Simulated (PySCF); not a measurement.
# Ionisation energy of Fr⁷⁴⁺ by level of theory

Fr⁷⁴⁺ [Ne] 3s2 3p1 (2P) → Fr⁷⁵⁺ [Ne] 3s2 (1S), as a difference of total energies. Computed with PySCF 2.14 in an even-tempered Gaussian basis (17 s from 24 bohr⁻², ratio 2.5; 12 p from 31 bohr⁻², ratio 2.5; 4 d from 120 bohr⁻², ratio 2.7; 4 f from 180 bohr⁻², ratio 2.7), with the spin-free X2C one-electron Hamiltonian (Gaussian nucleus). Correlated levels: outer shells: 1s2 frozen; virtual orbitals above 40 to 60 times the deepest correlated orbital energy dropped. The calculations carry no spin-orbit coupling.

```tsv
method	ionisation energy (eV)
UHF	9513.2
PBE	9516.9
PBE0	9516.3
r2SCAN	9516.2
revPBE	9516.8
MP2 (outer shells)	9513.9
SCS-MP2 (outer shells)	9513.8
```

Q: Estimate what LDA gives.

A: 9514.3 eV, closest to MP2 (outer shells) among the rows shown.

Q: Estimate what BLYP gives.

A: 9518.4 eV, closest to PBE among the rows shown.

A first-order spin-orbit estimate (lowest level to lowest level, LS coupling) adds 476.8 eV.

Breit and QED terms and the two-electron picture change are absent.

First order in ζ underestimates the shift of j = l − 1/2 levels at high Z.

For comparison: 10070 ± 90 eV (theoretical estimate listed by NIST; NIST Atomic Spectra Database, ionization energies).
